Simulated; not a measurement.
Results of a calculation; reference values are marked as such.
All-electron atom: the radium ion Ra+ in [Rn] 6d1 (not the ground configuration).

Level of theory: scalar-relativistic Kohn-Sham, PBE, spin-polarised, spherical densities, point nucleus; open shells are filled with parallel spins first (spin-orbit coupling, left out, can overturn this in heavy ions) (a radial shooting solver on a logarithmic mesh with Libxc functionals).

Energy parts (eV):
total: -679578.69
kinetic: 786327.10
electron-nucleus: -1709471.55
Hartree: 255434.94
exchange-correlation: -11869.18

Orbitals (lengths in bohr, moments of r in powers of bohr; r(max) is where P^2 peaks; r(90%) holds 90 % of the orbital's charge):
| orbital | occ. | eigenvalue (eV) | <1/r> | r(max) | r(90%) |
|---|---|---|---|---|---|
| 1s down | 1 | -104248.9 | 113.8 | 0.008771 | 0.0268 |
| 1s up | 1 | -104248.9 | 113.8 | 0.008771 | 0.0268 |
| 2s up | 1 | -19162.12 | 26.77 | 0.05161 | 0.0954 |
| 2s down | 1 | -19162.12 | 26.77 | 0.05161 | 0.0954 |
| 2p up | 3 | -16137.93 | 22.83 | 0.04364 | 0.0922 |
| 2p down | 3 | -16137.93 | 22.83 | 0.04364 | 0.0922 |
| 3s up | 1 | -4756.768 | 9.896 | 0.1458 | 0.232 |
| 3s down | 1 | -4756.765 | 9.896 | 0.1458 | 0.232 |
| 3p up | 3 | -3907.617 | 8.773 | 0.1476 | 0.241 |
| 3p down | 3 | -3907.615 | 8.773 | 0.1476 | 0.241 |
| 3d up | 5 | -3122.414 | 8.180 | 0.1204 | 0.226 |
| 3d down | 5 | -3122.409 | 8.180 | 0.1204 | 0.226 |
| 4s up | 1 | -1170.602 | 4.297 | 0.3258 | 0.492 |
| 4s down | 1 | -1170.597 | 4.297 | 0.3258 | 0.492 |
| 4p up | 3 | -892.9058 | 3.815 | 0.3463 | 0.533 |
| 4p down | 3 | -892.9005 | 3.815 | 0.3463 | 0.533 |
| 4d up | 5 | -597.0050 | 3.443 | 0.3502 | 0.569 |
| 4d down | 5 | -596.9985 | 3.443 | 0.3502 | 0.569 |
| 4f up | 7 | -277.2012 | 3.086 | 0.3080 | 0.605 |
| 4f down | 7 | -277.1938 | 3.086 | 0.3080 | 0.605 |
| 5s up | 1 | -247.1564 | 1.892 | 0.6885 | 1.03 |
| 5s down | 1 | -247.1311 | 1.892 | 0.6885 | 1.03 |
| 5p up | 3 | -164.3173 | 1.634 | 0.7653 | 1.18 |
| 5p down | 3 | -164.2943 | 1.633 | 0.7653 | 1.18 |
| 5d up | 5 | -73.8767 | 1.322 | 0.8810 | 1.46 |
| 5d down | 5 | -73.8593 | 1.322 | 0.8810 | 1.46 |
| 6s up | 1 | -39.6693 | 0.7770 | 1.519 | 2.40 |
| 6s down | 1 | -39.5265 | 0.7799 | 1.517 | 2.39 |
| 6p up | 3 | -21.4193 | 0.6093 | 1.841 | 3.05 |
| 6p down | 3 | -21.0887 | 0.6141 | 1.832 | 3.03 |
| 6d up | 1 | -5.7662 | 0.3466 | 2.876 | 5.65 |
| 6d down | 0 | -5.1266 | 0.3537 | 2.845 | 5.47 |

The highest occupied level is 6d up at -5.766 eV. Summed over all electrons, <r^2> = 74.54 bohr^2, which gives a Langevin (diamagnetic) susceptibility term of -59 x 10^-6 cm^3/mol. The density falls to 0.001 e/bohr^3 at r = 4.48 bohr. Spin moment in Bohr magnetons: 1.

Time and hardware: the run behind this took 0.33 s of wall time on one thread (processor not recorded).
